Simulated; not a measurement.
Spin polarisation of the 7s1 shell in No+. Start: [Rn] 5f14 7s(up 0.5, down 0.5); electrons of 7s are moved from spin down to spin up, other shells keep equal spins. Calculated with a radial shooting solver on a logarithmic mesh with Libxc functionals: scalar-relativistic Kohn-Sham, PBE, spin-polarised, spherical densities, point nucleus.

| moment (Bohr magnetons) | E - E(0) (eV) | e(7s up) (eV) | e(7s down) (eV) | 5f down minus up (eV) |
|---|---|---|---|---|
| 0 | 0.000 | -9.793 | -9.793 | 0.000 |
| 0.25 | -0.011 | -9.882 | -9.703 | 0.013 |
| 0.5 | -0.045 | -9.969 | -9.610 | 0.026 |
| 0.75 | -0.101 | -10.052 | -9.505 | 0.039 |
| 1 | -0.185 | -10.130 | -9.286 | 0.053 |

At moment 1 the spin-polarisation energy is -0.185 eV and the 7s exchange splitting 0.845 eV, that is 0.845 eV per Bohr magneton; E = -I m^2/4 would give I = 0.740 eV.

Time and hardware: 5 timed runs behind this needed 0.44 to 0.45 s of wall time each (median 0.45 s), on one thread (processor not recorded).
